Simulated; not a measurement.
Consider the cleavage of the Si–Ge bond: `[F][GeH]([AlH2])[SiH3]` + `NC(=O)S` → `O=C(S)N[SiH3]` + `[F][GeH2][AlH2]`.

Calculated with an electronic-structure code (gas phase, PBE0-D4/def2-TZVP geometries, no zero-point term in ΔE). CCSD(T)/CBS is the MP2 limit (def2-TZVPP, def2-QZVPP) plus CCSD(T) − MP2 in def2-TZVPP, frozen cores. Functionals use def2-TZVPP. B3LYP here is the variant with VWN-RPA as its local correlation; programs differ in this. For Ge outer-core shells are correlated without core-valence functions, which leaves a few kJ/mol of doubt a bond. Scalar relativity is left out up to krypton. One conformer a species, not always the lowest.

```json
{"level": "PBE0-D4", "ΔE (eV)": "-0.21"}
{"level": "ωB97X-V", "ΔE (eV)": "-0.34"}
{"level": "ωB97M-V", "ΔE (eV)": "-0.36"}
{"level": "B2PLYP", "ΔE (eV)": "-0.36"}
{"level": "B3LYP", "ΔE (eV)": "-0.29"}
{"level": "HF/def2-TZVPP", "ΔE (eV)": "-0.48"}
{"level": "HF/def2-QZVPP", "ΔE (eV)": "-0.50"}
{"level": "MP2/def2-QZVPP", "ΔE (eV)": "-0.42"}
```

(1) What does CCSD(T)/CBS give? (Best estimate.)

Largest T1 diagnostic among the species: 0.015.

Results:

(1) Computed: -0.36 eV. The listed levels differ from it by 0.15, 0.02, 0.00, 0.00, 0.07, -0.12, -0.14, -0.06 eV.

From PBE to PBE0 (25 % exact exchange), in def2-TZVPP and without D4, ΔE moves by −0.06 eV. In def2-TZVPP, CCSD(T) changes the Hartree–Fock value by +0.11 eV (the triples alone add +0.01 eV) and MP2 changes it by +0.06 eV.

CCSD(T)/CBS has its own doubt, a few kJ/mol and more with outer-core shells, so smaller differences from it don't rank the levels.

Wall-clock times of runs on species here (7 to 10 atoms): PBE0-D4/def2-TZVPP single point (4 runs), 2.1 to 3.6 s each; wB97X-V/def2-TZVPP single point (4 runs), 5.5 to 8.5 s each; PBE0-D4/def2-TZVP relaxation (4 runs), 20 to 37 s each; CCSD(T)/def2-TZVPP single point (4 runs), 36 s to 2.7 min each. They ran on 2 to 4 threads of Arm Neoverse V1 or Arm Neoverse V2. The hosts were shared with other jobs. The program was a development build.
